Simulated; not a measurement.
The numbers below are computed, except where a source is named.
Valence configurations of Hs II (all share [Rn]). Code: a radial shooting solver on a logarithmic mesh with Libxc functionals. Model: scalar-relativistic Kohn-Sham, PBE, spin-unpolarised, spherical densities, finite nucleus; Fermi nuclear charge, rms radius 5.97 fm (estimated from 0.836 A^(1/3) + 0.57 fm). Energies are relative to 5f14 6d5 7s2; eigenvalues in eV.

valence               E (eV)    e(5f)    e(6d)   e(7p)    e(7s)
5f14 6d5 7s2           0.000  -52.984  -14.133       -  -15.689
5f14 6d6 7s1           1.755  -51.180  -13.045       -  -15.009
5f13.5 6d5 7s2 7p0.5  24.016  -58.033  -16.199  -7.901  -16.954
5f12.5 6d5 7s2 7p1.5  78.690  -68.335  -20.434  -9.234  -19.437
5f14 6d5 7p2          17.754  -56.991  -17.437  -8.982        -
5f14 6d4.5 7s0.5 7p2  17.418  -57.963  -18.014  -9.134  -18.577
5f13.5 6d5.5 7s2      20.074  -56.009  -14.723       -  -15.905
5f13.5 6d6 7s1.5      20.717  -55.064  -14.148       -  -15.551
5f14 6d4 7s0.5 7p2.5  22.059  -59.916  -19.366  -9.685  -19.494
5f12.5 6d6.5 7s2      63.893  -62.080  -15.884       -  -16.301

NIST lists [Rn] 5f14 6d5 7s2 as the ground configuration; this level of theory agrees among the configurations tried. The energies are those of spherical spin-averaged densities, not of single terms.

Time and hardware: 10 timed runs behind this took 0.22 to 0.3 s of wall time each (median 0.26 s), on one thread (processor not recorded).
